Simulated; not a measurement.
Born–Oppenheimer molecular dynamics of CH6BClSi (10 atoms, charge 0, multiplicity 1). It starts from a relaxed structure.

The calculation used an electronic-structure code, RKS B3LYP/STO-3G.

```yaml
ensemble: NVT, Langevin thermostat
time_step: 2 fs
steps_asked: 120
set_temperature: 500 K
friction: 0.005 /fs
seed: 378997
```

Frames 2 fs apart, positions in Å.

Velocities at 200.0 fs (Å/ps):

```
C 9.02 -2.45 1.76
B 2.82 -6.39 -8.84
Si -1.30 5.53 0.46
Cl 1.42 -0.93 1.87
H 0.73 13.02 10.79
H 7.03 -10.65 36.94
H 20.03 8.80 -6.15
H 20.74 12.63 16.69
H 27.41 4.34 -6.24
H -52.95 -27.65 5.19
```

```xyz
10
Properties=species:S:1:pos:R:3 time_fs=200.0 energy_less_start_eV=0.521 T=451
C 0.844 0.848 -1.214
B 0.118 -0.305 -0.488
Si 0.367 -0.935 1.366
Cl -0.748 -1.292 -1.629
H 1.881 0.542 -1.184
H 0.739 1.775 -0.703
H 0.679 1.183 -2.285
H -0.908 -0.709 2.074
H 1.412 -0.133 1.994
H 0.770 -2.278 1.290
10
Properties=species:S:1:pos:R:3 time_fs=202.0 energy_less_start_eV=0.389 T=529
C 0.862 0.846 -1.213
B 0.124 -0.317 -0.505
Si 0.364 -0.922 1.367
Cl -0.747 -1.295 -1.626
H 1.906 0.573 -1.156
H 0.760 1.778 -0.601
H 0.707 1.173 -2.276
H -0.852 -0.693 2.104
H 1.462 -0.127 1.980
H 0.664 -2.348 1.302
10
Properties=species:S:1:pos:R:3 time_fs=204.0 energy_less_start_eV=0.425 T=496
C 0.881 0.852 -1.212
B 0.135 -0.326 -0.519
Si 0.362 -0.908 1.367
Cl -0.748 -1.300 -1.625
H 1.976 0.602 -1.119
H 0.792 1.767 -0.509
H 0.714 1.126 -2.237
H -0.797 -0.681 2.137
H 1.489 -0.145 1.956
H 0.557 -2.395 1.326
10
Properties=species:S:1:pos:R:3 time_fs=206.0 energy_less_start_eV=0.377 T=543
C 0.906 0.864 -1.201
B 0.151 -0.332 -0.529
Si 0.362 -0.894 1.368
Cl -0.752 -1.307 -1.624
H 2.020 0.638 -1.084
H 0.823 1.717 -0.477
H 0.697 1.081 -2.236
H -0.772 -0.659 2.191
H 1.496 -0.188 1.929
H 0.455 -2.392 1.359
10
Properties=species:S:1:pos:R:3 time_fs=208.0 energy_less_start_eV=0.372 T=579
C 0.941 0.877 -1.180
B 0.171 -0.336 -0.536
Si 0.359 -0.882 1.368
Cl -0.758 -1.316 -1.625
H 2.018 0.674 -1.067
H 0.838 1.671 -0.495
H 0.674 1.052 -2.255
H -0.766 -0.621 2.260
H 1.508 -0.240 1.910
H 0.369 -2.342 1.395
10
Properties=species:S:1:pos:R:3 time_fs=210.0 energy_less_start_eV=0.326 T=615
C 0.978 0.884 -1.163
B 0.193 -0.335 -0.540
Si 0.355 -0.871 1.368
Cl -0.766 -1.325 -1.626
H 2.022 0.691 -1.076
H 0.825 1.715 -0.492
H 0.665 1.040 -2.231
H -0.749 -0.562 2.313
H 1.548 -0.291 1.907
H 0.305 -2.279 1.433
10
Properties=species:S:1:pos:R:3 time_fs=212.0 energy_less_start_eV=0.233 T=611
C 1.010 0.888 -1.150
B 0.213 -0.333 -0.542
Si 0.350 -0.857 1.367
Cl -0.775 -1.334 -1.627
H 2.089 0.690 -1.097
H 0.793 1.803 -0.490
H 0.674 1.048 -2.173
H -0.711 -0.482 2.329
H 1.606 -0.346 1.909
H 0.270 -2.263 1.472
10
Properties=species:S:1:pos:R:3 time_fs=214.0 energy_less_start_eV=0.251 T=589
C 1.038 0.891 -1.132
B 0.232 -0.330 -0.542
Si 0.344 -0.842 1.368
Cl -0.783 -1.342 -1.628
H 2.163 0.694 -1.125
H 0.773 1.846 -0.537
H 0.690 1.072 -2.137
H -0.658 -0.385 2.313
H 1.648 -0.407 1.904
H 0.263 -2.295 1.512
10
Properties=species:S:1:pos:R:3 time_fs=216.0 energy_less_start_eV=0.280 T=554
C 1.066 0.895 -1.109
B 0.251 -0.326 -0.539
Si 0.339 -0.828 1.371
Cl -0.790 -1.349 -1.628
H 2.186 0.721 -1.149
H 0.783 1.835 -0.612
H 0.713 1.107 -2.144
H -0.607 -0.275 2.289
H 1.662 -0.476 1.890
H 0.268 -2.316 1.548
10
Properties=species:S:1:pos:R:3 time_fs=218.0 energy_less_start_eV=0.410 T=454
C 1.094 0.899 -1.092
B 0.268 -0.323 -0.534
Si 0.336 -0.818 1.375
Cl -0.795 -1.356 -1.627
H 2.165 0.762 -1.154
H 0.812 1.821 -0.656
H 0.755 1.134 -2.148
H -0.578 -0.156 2.269
H 1.659 -0.546 1.867
H 0.277 -2.293 1.573
10
Properties=species:S:1:pos:R:3 time_fs=220.0 energy_less_start_eV=0.401 T=447
C 1.114 0.901 -1.085
B 0.282 -0.321 -0.528
Si 0.335 -0.808 1.381
Cl -0.799 -1.361 -1.627
H 2.174 0.801 -1.145
H 0.846 1.860 -0.627
H 0.823 1.142 -2.132
H -0.565 -0.037 2.248
H 1.659 -0.599 1.853
H 0.269 -2.229 1.594
10
Properties=species:S:1:pos:R:3 time_fs=222.0 energy_less_start_eV=0.435 T=453
C 1.126 0.903 -1.084
B 0.291 -0.322 -0.521
Si 0.333 -0.798 1.388
Cl -0.804 -1.365 -1.626
H 2.243 0.830 -1.117
H 0.897 1.899 -0.555
H 0.901 1.134 -2.124
H -0.546 0.060 2.210
H 1.680 -0.625 1.853
H 0.231 -2.170 1.620
```

Of the whole run (240 fs, mean temperature of the second half 484 K): A step of 2 fs is long for free X–H stretches (periods near 10 fs) and can bias their spread and the temperature. A run of 0.24 ps of so small a system gives no equilibrium averages. Limits of this set-up: minimal basis.

Time of the run: 3.3 min on 1 thread of Arm Neoverse V2 (shared host), peak memory 0.09 GiB.
